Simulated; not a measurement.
Two structures of C2H9NSi, closed shell, reached by relaxing down either side of one saddle point (PBE0-D4/def2-TZVP). Energies are electronic, without zero-point energy. Program: an electronic-structure code. Basis: def2-TZVPP and def2-QZVPP. Cores are frozen in the correlated methods. Extrapolation: Hartree–Fock as exp(−7.88 √X), correlation as X^−2.97. First:

```xyz
13
angstrom
Si 0.4383 0.5333 1.4788
N 0.1643 -0.1066 -0.0913
C -0.6024 -1.3139 -0.2763
C 0.1893 0.7467 -1.2535
H 0.8311 1.6131 -1.0780
H -0.7185 1.2681 2.0819
H 1.5713 1.4920 1.3912
H 0.7608 -0.6004 2.3850
H -0.5374 -1.9479 0.6109
H -0.2120 -1.8889 -1.1253
H -1.6673 -1.1164 -0.4734
H 0.5917 0.2042 -2.1181
H -0.8094 1.1169 -1.5318
```

Second:

```xyz
13
angstrom
Si 1.1287 1.0708 1.6118
N -0.2893 -0.1959 -0.6103
C -1.0081 -1.4211 -0.3886
C -0.2934 0.3122 -1.7593
H 1.3307 1.9019 0.3992
H -0.2990 1.0054 2.0083
H 1.8629 1.7447 2.7256
H 1.7147 -0.2831 1.4605
H -1.7515 -1.2591 0.3965
H -0.3132 -2.1771 -0.0136
H -1.5094 -1.8047 -1.2877
H 0.2496 1.2411 -1.9309
H -0.8228 -0.1349 -2.6114
```

(1) Which bonds change from the first to the second?

(2) Give the saddle point's structure and its height above each. (To be estimated.)

The T1 diagnostic stays at or below 0.021.

Results:

(1) C₂H₉NSi (CN(C)[SiH3]) → C₂H₅N (C=NC) + SiH₄; bonds formed: Si1–H5; bonds broken: Si1–N2, C4–H5.

(2) By the calculation: 3.617 eV above the first and 2.167 eV above the second (CCSD(T) at an estimated basis limit (MP2 extrapolated from triple and quadruple zeta, plus CCSD(T) − MP2 in triple zeta)).
Si1  (0.655, 0.722, 1.147)
N2  (0.042, -0.233, -0.285)
C3  (-0.785, -1.413, -0.235)
C4  (0.104, 0.542, -1.338)
H5  (0.325, 1.968, -0.040)
H6  (-0.577, 1.262, 1.788)
H7  (2.002, 1.347, 1.375)
H8  (0.889, -0.544, 1.974)
H9  (-1.067, -1.612, 0.799)
H10  (-0.258, -2.291, -0.618)
H11  (-1.687, -1.262, -0.838)
H12  (0.986, 1.106, -1.589)
H13  (-0.628, 0.407, -2.140)
(Å)

For scale, one of the runs: CCSD(T)/def2-TZVPP, 261 basis functions, launched by `dft run in.yaml --threads 4 --pin off --events-out ev --progress --plain --max-ram 9574MiB`. The run took 2.4 min on 4 CPU threads of an Arm Neoverse V1 (shared host), with 6.2 GiB of host memory at its peak.
